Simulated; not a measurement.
Reactions of C5H6O (`C#CCC(C)=O`).

Program: an electronic-structure code. Geometries: PBE0-D4/def2-TZVP. ΔE: electronic, gas phase. CCSD(T)/CBS adds triple-zeta CCSD(T) − MP2 to the extrapolated MP2 energy (def2 sets, frozen cores). This one scheme is used for every species. Each species was taken in one conformer, which may not be the lowest.

```
                                               reaction  CCSD(T)/CBS(def2) (kJ/mol)
  `C#CCC(C)=O` + `C[SiH2]C` → `C#CC[SiH2]C` + `CC(C)=O`                          -6
  `C#CCC(C)=O` + `CC=C(C)C` → `CC(=O)CCC=C(C)C` + `C#C`                          10
                `C#CCC(C)=O` + H₂O → `CC(=O)O` + `C#CC`                           ?
              `C#CCC(C)=O` + `CCO` → `C#CCOCC` + `CC=O`                           ?
                `C#CCC(C)=O` + H–F → `CC(=O)F` + `C#CC`                         -22
`C#CCC(C)=O` + `C[SiH2]BS` → `C#CSB[SiH2]C` + `CC(C)=O`                          49
```

Problem. Fill in the missing values. (Estimate.)

Solution. The program gave: `C#CCC(C)=O` + H₂O → `CC(=O)O` + `C#CC`: -46.8 kJ/mol; `C#CCC(C)=O` + `CCO` → `C#CCOCC` + `CC=O`: +62.6 kJ/mol.

Largest T1 diagnostic: 0.015, for `CC(=O)O`.

Wall times of runs on species here: PBE0-D4/def2-TZVP vibrational analysis (15 runs), 0.8 s to 4.9 min each. They ran on 2 to 4 threads of various AMD EPYC, Arm Neoverse and Intel Xeon processors (where recorded). Some shared hosts; development build.
